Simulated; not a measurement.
Db V, configuration [Rn] 5f14 6d1 (the NIST ground configuration).

Method: scalar-relativistic Kohn-Sham, r2SCAN, spin-polarised, spherical densities, finite nucleus; open shells are filled with parallel spins first (spin-orbit coupling, left out, can overturn this in heavy ions); meta-GGA in the generalised Kohn-Sham scheme; Fermi nuclear charge, rms radius 5.96 fm (estimated from 0.836 A^(1/3) + 0.57 fm); computed with a radial shooting solver on a logarithmic mesh with Libxc functionals.

Energy parts (hartree):
part                        energy
total                  -39450.1818
kinetic                 49658.6194
electron-nucleus      -102709.2813
Hartree                 14202.5914
exchange-correlation     -602.1114

Orbitals (lengths in bohr, moments of r in powers of bohr; r(90%) holds 90 % of the orbital's charge):
[
 {"orbital": "1s up", "occ.": "1", "eigenvalue (hartree)": "-5947.337", "<r^4>": "9.320e-08", "r(90%)": "0.0208"},
 {"orbital": "1s down", "occ.": "1", "eigenvalue (hartree)": "-5947.337", "<r^4>": "9.320e-08", "r(90%)": "0.0208"},
 {"orbital": "2s up", "occ.": "1", "eigenvalue (hartree)": "-1176.480", "<r^4>": "0.00001185", "r(90%)": "0.0730"},
 {"orbital": "2s down", "occ.": "1", "eigenvalue (hartree)": "-1176.479", "<r^4>": "0.00001185", "r(90%)": "0.0730"},
 {"orbital": "2p up", "occ.": "3", "eigenvalue (hartree)": "-922.2536", "<r^4>": "0.00001276", "r(90%)": "0.0743"},
 {"orbital": "2p down", "occ.": "3", "eigenvalue (hartree)": "-922.2523", "<r^4>": "0.00001276", "r(90%)": "0.0743"},
 {"orbital": "3s up", "occ.": "1", "eigenvalue (hartree)": "-310.9740", "<r^4>": "0.0004174", "r(90%)": "0.177"},
 {"orbital": "3s down", "occ.": "1", "eigenvalue (hartree)": "-310.9741", "<r^4>": "0.0004174", "r(90%)": "0.177"},
 {"orbital": "3p up", "occ.": "3", "eigenvalue (hartree)": "-242.2295", "<r^4>": "0.0005657", "r(90%)": "0.192"},
 {"orbital": "3p down", "occ.": "3", "eigenvalue (hartree)": "-242.2296", "<r^4>": "0.0005657", "r(90%)": "0.192"},
 {"orbital": "3d up", "occ.": "5", "eigenvalue (hartree)": "-194.4496", "<r^4>": "0.0004489", "r(90%)": "0.181"},
 {"orbital": "3d down", "occ.": "5", "eigenvalue (hartree)": "-194.4490", "<r^4>": "0.0004489", "r(90%)": "0.181"},
 {"orbital": "4s up", "occ.": "1", "eigenvalue (hartree)": "-86.68143", "<r^4>": "0.007923", "r(90%)": "0.367"},
 {"orbital": "4s down", "occ.": "1", "eigenvalue (hartree)": "-86.68069", "<r^4>": "0.007923", "r(90%)": "0.367"},
 {"orbital": "4p up", "occ.": "3", "eigenvalue (hartree)": "-64.31542", "<r^4>": "0.01199", "r(90%)": "0.408"},
 {"orbital": "4p down", "occ.": "3", "eigenvalue (hartree)": "-64.31492", "<r^4>": "0.01199", "r(90%)": "0.408"},
 {"orbital": "4d up", "occ.": "5", "eigenvalue (hartree)": "-46.01706", "<r^4>": "0.01467", "r(90%)": "0.431"},
 {"orbital": "4d down", "occ.": "5", "eigenvalue (hartree)": "-46.01631", "<r^4>": "0.01467", "r(90%)": "0.431"},
 {"orbital": "4f up", "occ.": "7", "eigenvalue (hartree)": "-28.15175", "<r^4>": "0.01417", "r(90%)": "0.428"},
 {"orbital": "4f down", "occ.": "7", "eigenvalue (hartree)": "-28.15103", "<r^4>": "0.01417", "r(90%)": "0.428"},
 {"orbital": "5s up", "occ.": "1", "eigenvalue (hartree)": "-21.92567", "<r^4>": "0.1243", "r(90%)": "0.728"},
 {"orbital": "5s down", "occ.": "1", "eigenvalue (hartree)": "-21.92313", "<r^4>": "0.1244", "r(90%)": "0.728"},
 {"orbital": "5p up", "occ.": "3", "eigenvalue (hartree)": "-14.69445", "<r^4>": "0.2164", "r(90%)": "0.837"},
 {"orbital": "5p down", "occ.": "3", "eigenvalue (hartree)": "-14.69267", "<r^4>": "0.2165", "r(90%)": "0.837"},
 {"orbital": "5d up", "occ.": "5", "eigenvalue (hartree)": "-8.25427", "<r^4>": "0.3985", "r(90%)": "0.977"},
 {"orbital": "5d down", "occ.": "5", "eigenvalue (hartree)": "-8.25310", "<r^4>": "0.3981", "r(90%)": "0.977"},
 {"orbital": "5f up", "occ.": "7", "eigenvalue (hartree)": "-2.34406", "<r^4>": "1.656", "r(90%)": "1.39"},
 {"orbital": "5f down", "occ.": "7", "eigenvalue (hartree)": "-2.33796", "<r^4>": "1.607", "r(90%)": "1.38"},
 {"orbital": "6s up", "occ.": "1", "eigenvalue (hartree)": "-4.60311", "<r^4>": "2.701", "r(90%)": "1.57"},
 {"orbital": "6s down", "occ.": "1", "eigenvalue (hartree)": "-4.59284", "<r^4>": "2.663", "r(90%)": "1.57"},
 {"orbital": "6p up", "occ.": "3", "eigenvalue (hartree)": "-2.83918", "<r^4>": "6.674", "r(90%)": "1.98"},
 {"orbital": "6p down", "occ.": "3", "eigenvalue (hartree)": "-2.81264", "<r^4>": "6.505", "r(90%)": "1.97"},
 {"orbital": "6d up", "occ.": "1", "eigenvalue (hartree)": "-1.40514", "<r^4>": "27.64", "r(90%)": "2.84"},
 {"orbital": "6d down", "occ.": "0", "eigenvalue (hartree)": "-1.35612", "<r^4>": "27.30", "r(90%)": "2.83"},
 {"orbital": "7s up", "occ.": "0", "eigenvalue (hartree)": "-1.37074", "<r^4>": "67.72", "r(90%)": "3.53"},
 {"orbital": "7s down", "occ.": "0", "eigenvalue (hartree)": "-1.31473", "<r^4>": "69.71", "r(90%)": "3.56"},
 {"orbital": "7p up", "occ.": "0", "eigenvalue (hartree)": "-0.97542", "<r^4>": "172.2", "r(90%)": "4.45"}
]

The highest occupied level is 6d up at -38.236 eV. The electron density at the nucleus is 2.136e+07 e/bohr^3 (large components only). The density falls to 0.001 e/bohr^3 at r = 3.24 bohr.

Timing: the calculation behind this took 0.32 s on one thread (processor not recorded).
